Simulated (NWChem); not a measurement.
|  | SMILES | formula | geometry optimised at |
|---|---|---|---|
| A | [NH2][Zr]([Cl])([Cl])[Cl] | ZrNH2Cl3 | PBE0/def2-SVP |
| B | [Cl][Pb][OH] | PbHOCl, singlet | PBE-D3(BJ)/def2-SVP |
| C | [SiH3][GaH2] | GaSiH5 | PBE0/def2-SVP |
| D | [OH][Nb]([OH])([F])=[S] | NbH2SO2F | PBE0/def2-SVP |

Task: Rank by dipole moment, lowest first, as NWChem gives it at PW91/def2-SVP; def2 core potentials past Kr. Flexible species stand in one conformer each, which need not be the lowest.

Result: C (0.14 D), D (2.48 D), A (3.03 D), B (4.86 D)
